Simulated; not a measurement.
Reactions of BrCl$_{3}$Si (`Cl[Si](Cl)(Cl)Br`).

Isolated molecules relaxed with PBE0-D4/def2-TZVP; ΔE leaves out vibrations. CBS: MP2 limit from def2 TZ/QZ plus the TZ coupled-cluster correction, frozen cores. This one scheme is used for every species, atoms too. Double bonds are as drawn, so ΔE can hold a change between cis and trans. DFT in def2-TZVPP. Open shells (•) are unrestricted, without spin–orbit coupling. Spin–orbit coupling would lower the free atoms: a little for Cl, Si; clearly for Br. Bonds to Br are less sure, by a few kJ/mol each and by 10 to 20 or more in all where they break to atoms, as the def2 sets lack core-valence functions. Scalar relativity is left out up to krypton. One conformer a species, not always the lowest.

```csv
reaction,CCSD(T)/CBS(def2) (kJ/mol)
`Cl[Si](Cl)(Cl)Br` → Br• + 3 Cl• + Si•,?
`Cl[Si](Cl)(Cl)Br` + H–F → `F[Si](Cl)(Cl)Cl` + HBr,?
`Cl[Si](Cl)(Cl)Br` → `ClBr` + `Cl[Si]Cl`,459
`Cl[Si](Cl)(Cl)Br` + `O[Si](F)(F)F` → `F[Si](F)(F)O[Si](Cl)(Cl)Cl` + HBr,-32
`Cl[Si](Cl)(Cl)Br` + `O[SiH](O)/C=C\[SiH2]Cl` → `Cl[SiH2]/C=C\[Si](Cl)(Cl)Cl` + `O[SiH](O)Br`,?
`Cl[Si](Cl)(Cl)Br` → Br• + `Cl[Si](Cl)Cl`•,415
`Cl[Si](Cl)(Cl)Br` → Cl₂ + `Cl[Si]Br`,500
`Cl[Si](Cl)(Cl)Br` + H₂O → `O[Si](Cl)(Cl)Cl` + HBr,-18
`Cl[Si](Cl)(Cl)Br` + `O[SiH3]` → `[SiH3]O[Si](Cl)(Cl)Cl` + HBr,-43
`Cl[Si](Cl)(Cl)Br` + `CC(C)N` → `CC(C)N[Si](Cl)(Cl)Cl` + HBr,8
```

Fill in the missing values. (Estimate.)

Computed: `Cl[Si](Cl)(Cl)Br` → Br• + 3 Cl• + Si•: +1565.4 kJ/mol; `Cl[Si](Cl)(Cl)Br` + H–F → `F[Si](Cl)(Cl)Cl` + HBr: -51.2 kJ/mol; `Cl[Si](Cl)(Cl)Br` + `O[SiH](O)/C=C\[SiH2]Cl` → `Cl[SiH2]/C=C\[Si](Cl)(Cl)Cl` + `O[SiH](O)Br`: -16.6 kJ/mol.

Largest T1 diagnostic: 0.013, for `Cl[Si]Cl`.

Wall times of runs on species here (2 to 16 atoms): PBE0-D4/def2-TZVPP single point (20 runs), 0.15 to 6 s each on 2 to 4 threads, plus one NVIDIA H100 GPU for 5 of the runs; PBE0-D4/def2-TZVP vibrational analysis (17 runs), 0.8 s to 2.7 min each on 2 to 4 threads, plus one NVIDIA H100 GPU for 2 of the runs. They ran on various AMD EPYC, Arm Neoverse and Intel Xeon processors (where recorded). Some hosts and some GPUs were shared, and the program was a development build.
